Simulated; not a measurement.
Question: Coulomb parameter of the 5d shell of the rhenium ion Re3+ in the model configuration [Xe] 4f14 5d2.5 6s1.5, as a second difference U = [E(n + 0.5) + E(n - 0.5) - 2 E(n)] / (0.5)^2 with all orbitals relaxed. "Bare": the charge of the atom changes with n. "Screened": the 6s shell takes up the change at fixed total charge, which measures U(5d,5d) + U(6s,6s) - 2 U(5d,6s). Calculated with a radial shooting solver on a logarithmic mesh with Libxc functionals: scalar-relativistic Kohn-Sham, SCAN, spin-unpolarised, spherical densities, finite nucleus; meta-GGA in the generalised Kohn-Sham scheme; Fermi nuclear charge, rms radius 5.3698 fm. Estimate both.

Answer: U(bare) = 12.651 eV, U(screened by 6s) = 0.968 eV, against the Slater integral F0(5d,5d) = 15.119 eV with frozen orbitals.

Run times: 5 timed runs behind this took 0.15 to 0.35 s of wall time each (median 0.15 s), on one thread (processor not recorded).
